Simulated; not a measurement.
`COB[SiH2][SiH3]` + `C=C(S)Cl` → `C=C(Cl)BOC` + `[SiH3][SiH2]S`  (formal exchange of groups at a B–Si bond)

Isolated molecules relaxed with PBE0-D4/def2-TZVP; ΔE leaves out vibrations. CBS: MP2 limit from def2 TZ/QZ plus the TZ coupled-cluster correction, frozen cores. DFT in def2-TZVPP. B3LYP here is the variant with VWN-RPA as its local correlation; programs differ in this. One conformer a species, not always the lowest.

```csv
level,ΔE (kJ/mol),difference from CCSD(T)/CBS
B3LYP-D4,-141.0,2.7
ωB97M-V,-145.7,-2.0
r2SCAN,-140.1,3.6
PBE0,-137.1,6.6
MP2/def2-TZVPP,-146.2,-2.5
SCS-MP2/def2-TZVPP,-145.2,-1.5
CCSD/def2-TZVPP,-145.0,-1.3
CCSD(T)/def2-TZVPP,-141.9,1.8
HF/CBS(def2),-162.3,-18.6
MP2/CBS(def2),-148.1,-4.4
CCSD(T)/CBS,-143.7,0
```

Largest T1 diagnostic among the species: 0.015.

In def2-TZVPP, CCSD(T) changes the Hartree–Fock value by +20.1 kJ/mol (the triples alone add +3.2 kJ/mol) and MP2 changes it by +15.8 kJ/mol. From PBE to PBE0 (25 % exact exchange), in def2-TZVPP and without D4, ΔE moves by −8.8 kJ/mol.

CCSD(T)/CBS has its own doubt, a few kJ/mol and more with outer-core shells, so smaller differences from it don't rank the levels.

Wall-clock times of runs on species here (7 to 14 atoms): PBE0-D4/def2-TZVPP single point (4 runs), 2.2 to 4.1 s each; CCSD(T)/def2-TZVPP single point (4 runs), 38 s to 16 min each. They ran on 2 to 4 threads of Arm Neoverse V1 or Arm Neoverse V2. The hosts were shared with other jobs. The program was a development build.
